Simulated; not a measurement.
All-electron atom: the neodymium ion Nd13+ in [Ar] 3d10 4s1 4p6 4d10 5s2 (not the ground configuration). Method: scalar-relativistic Kohn-Sham, PBE, spin-polarised, spherical densities, finite nucleus; open shells are filled with parallel spins first (spin-orbit coupling, left out, can overturn this in heavy ions); Fermi nuclear charge, rms radius 4.9123 fm; computed with a radial shooting solver on a logarithmic mesh with Libxc functionals.

X-ray form factor f0, the Fourier transform of the density (f0(0) = 47):

sin(theta)/lambda (1/angstrom)  f0 (electrons)
0.05                                    46.769
0.1                                     46.091
0.15                                    45.009
0.2                                     43.589
0.25                                    41.910
0.3                                     40.055
0.4                                     36.121
0.5                                     32.280
0.6                                     28.815
0.8                                     23.340
1                                       19.617
1.25                                    16.564
1.5                                     14.311
2                                       10.464

Cost: the run behind this took 0.26 s of wall time on one thread (processor not recorded).
